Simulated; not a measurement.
Input (B3LYP-D3(BJ)/def2-TZVP):

Input:
```yaml
crystal:
  periodic: [false, false, false]
  atoms:
    - {symbol: Sb, position_ang: [0.03098809, 0.01569044, 1.14004921]}
    - {symbol: I, position_ang: [0.94811999, -1.83313235, -0.56104386]}
    - {symbol: I, position_ang: [-0.98712322, 1.81306302, -0.55846997]}
basis:
  gaussian:
    orbitals: def2-TZVP
hamiltonian:
  xc: b3lyp
  dispersion: d3bj
total_charge: 1
relax: {f_tol: 0.002, max_steps: 150}
```

Output:

```
Functional definition: B3LYP
integrals: 0.08 GiB planned
1258 factors; their error is unknown
mean field: 0.71 GiB planned
mean field evaluation 1: about -22738.6037 eV, gradient 2.7e1 eV
mean field evaluation 2: about -22727.3714 eV, gradient 6.4e1 eV
mean field evaluation 4: about -22740.8981 eV, gradient 3.2e0 eV
mean field evaluation 8: about -22741.5059 eV, gradient 8.9e-1 eV
mean field evaluation 16: about -22741.5065 eV, gradient 3.9e-4 eV
mean field -22741.50646209 eV, -835.7349477352 hartree, gradient 4.1e-5 eV, S^2 0.000000; 0 other end points of the search recorded, 0 dependent functions left out
the calculation of the forces begins
reference -22741.50667871 eV, -835.7349556957 hartree; 36, 36 occupied and 114, 114 virtual orbitals, 1258 factors
relax step   1: F+E_penalty+E_count = -22741.80701417 eV  Δ(F+E_penalty+E_count) = +0.000e0 eV  max|allowed force component| = 5.585e-1 eV/Å  Δτ_max = 0.0000 Å  (33 SCF iters, accepted)
these checks for a lower state are left out or cut short: starts, cluster_reference, orbital_swaps, neighbouring_geometries, increment
integrals: 0.08 GiB planned
1258 factors; their error is unknown
mean field: 0.71 GiB planned
mean field -22741.51669043 eV, -835.7353236197 hartree, gradient 1.1e-5 eV, S^2 0.000000; 0 other end points of the search recorded, 0 dependent functions left out
the calculation of the forces begins
reference -22741.51690644 eV, -835.7353315580 hartree; 36, 36 occupied and 114, 114 virtual orbitals, 1258 factors
relax step   2: F+E_penalty+E_count = -22741.81629779 eV  Δ(F+E_penalty+E_count) = -9.284e-3 eV  max|allowed force component| = 3.641e-1 eV/Å  Δτ_max = 0.0695 Å  (36 SCF iters, accepted)
these checks for a lower state are left out or cut short: starts, cluster_reference, orbital_swaps, neighbouring_geometries, increment
integrals: 0.08 GiB planned
1258 factors; their error is unknown
mean field: 0.71 GiB planned
mean field evaluation 32: about -22741.5226 eV, gradient 4.7e-3 eV
mean field -22741.52257302 eV, -835.7355398007 hartree, gradient 6.6e-6 eV, S^2 0.000000; 0 other end points of the search recorded, 0 dependent functions left out
the calculation of the forces begins
reference -22741.52278926 eV, -835.7355477476 hartree; 36, 36 occupied and 114, 114 virtual orbitals, 1258 factors
relax step   3: F+E_penalty+E_count = -22741.82254016 eV  Δ(F+E_penalty+E_count) = -6.242e-3 eV  max|allowed force component| = 3.229e-3 eV/Å  Δτ_max = 0.0264 Å  (37 SCF iters, accepted)
these checks for a lower state are left out or cut short: starts, cluster_reference, orbital_swaps, neighbouring_geometries, increment
integrals: 0.08 GiB planned
1258 factors; their error is unknown
mean field: 0.71 GiB planned
mean field -22741.52251911 eV, -835.7355378197 hartree, gradient 6.6e-6 eV, S^2 0.000000; 0 other end points of the search recorded, 0 dependent functions left out
the calculation of the forces begins
reference -22741.52273535 eV, -835.7355457665 hartree; 36, 36 occupied and 114, 114 virtual orbitals, 1258 factors
relax step   4: F+E_penalty+E_count = -22741.82254305 eV  Δ(F+E_penalty+E_count) = -2.890e-6 eV  max|allowed force component| = 1.166e-3 eV/Å  Δτ_max = 0.0007 Å  (38 SCF iters, accepted)
integrals: 0.08 GiB planned
1258 factors; their error is unknown
mean field: 0.71 GiB planned
mean field evaluation 64: about -22741.5225 eV, gradient 4.8e-3 eV
mean field -22741.52251911 eV, -835.7355378197 hartree, gradient 6.6e-6 eV, S^2 0.000000; 1 other end points of the search recorded, 0 dependent functions left out
the calculation of the forces begins
reference -22741.52273535 eV, -835.7355457665 hartree; 36, 36 occupied and 114, 114 virtual orbitals, 1258 factors
Total energy: -22741.82275929 eV, -835.7465714428 hartree
Atom 0 at     0.029755     0.014996     1.097615 Å, force    -0.000009    -0.000004    -0.000303 eV/Å
Atom 1 at     0.953337    -1.841452    -0.539808 Å, force    -0.000613     0.001166     0.000152 eV/Å
Atom 2 at    -0.991108     1.822077    -0.537271 Å, force     0.000622    -0.001162     0.000151 eV/Å
Dipole moment:     0.012116     0.006149     0.407567 e Å
```
